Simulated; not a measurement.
The numbers below are computed, except where a source is named.
Effect of the nuclear size on the radon ion Rn+, [Hg] 6p5. Code: a radial shooting solver on a logarithmic mesh with Libxc functionals. Model: Dirac Kohn-Sham, LDA (Slater exchange, Perdew-Wang correlation), spin-unpolarised, spherical densities, finite nucleus; open shells fill j = l - 1/2 first; Fermi nuclear charge, rms radius 5.6915 fm. The rms radius is varied about that value; shifts are against it.

[
 {"rms radius (fm)": "4.7638", "total energy shift (eV)": "-60.9", "density at nucleus (e/bohr^3)": "4.08e+06", "1s1/2 shift (meV)": "-24000", "2s1/2 shift (meV)": "-3790", "5p1/2 shift (meV)": "-0.081", "6s1/2 shift (meV)": "-7.93", "6p1/2 shift (meV)": "0.356", "6p3/2 shift (meV)": "0.756", "7s1/2 (empty) shift (meV)": "-1.16"},
 {"rms radius (fm)": "5.3671", "total energy shift (eV)": "-21.9", "density at nucleus (e/bohr^3)": "3.852e+06", "1s1/2 shift (meV)": "-8640", "2s1/2 shift (meV)": "-1370", "5p1/2 shift (meV)": "-0.032", "6s1/2 shift (meV)": "-2.85", "6p1/2 shift (meV)": "0.128", "6p3/2 shift (meV)": "0.272", "7s1/2 (empty) shift (meV)": "-0.417"},
 {"rms radius (fm)": "5.6915", "total energy shift (eV)": "0", "density at nucleus (e/bohr^3)": "3.744e+06", "1s1/2 shift (meV)": "0.000", "2s1/2 shift (meV)": "0.000", "5p1/2 shift (meV)": "0.000", "6s1/2 shift (meV)": "0.000", "6p1/2 shift (meV)": "0.000", "6p3/2 shift (meV)": "0.000", "7s1/2 (empty) shift (meV)": "0.000"},
 {"rms radius (fm)": "5.9761", "total energy shift (eV)": "19.8", "density at nucleus (e/bohr^3)": "3.657e+06", "1s1/2 shift (meV)": "7800", "2s1/2 shift (meV)": "1230", "5p1/2 shift (meV)": "0.031", "6s1/2 shift (meV)": "2.57", "6p1/2 shift (meV)": "-0.115", "6p3/2 shift (meV)": "-0.246", "7s1/2 (empty) shift (meV)": "0.376"},
 {"rms radius (fm)": "6.7387", "total energy shift (eV)": "75.2", "density at nucleus (e/bohr^3)": "3.449e+06", "1s1/2 shift (meV)": "29600", "2s1/2 shift (meV)": "4680", "5p1/2 shift (meV)": "0.127", "6s1/2 shift (meV)": "9.78", "6p1/2 shift (meV)": "-0.437", "6p3/2 shift (meV)": "-0.934", "7s1/2 (empty) shift (meV)": "1.43"}
]

Slopes of the eigenvalues against <r^2> in GHz/fm^2, as finite differences over the two radii next to the reference (eigenvalue slopes, not the field-shift constants of lines): 1s1/2 575000, 2s1/2 91000, 5p1/2 2.18, 6s1/2 190, 6p1/2 -8.51, 6p3/2 -18.1, 7s1/2 (empty) 27.7.

Timing: 5 timed runs behind this needed 0.29 to 0.3 s of wall time each (median 0.29 s), on one thread (processor not recorded).
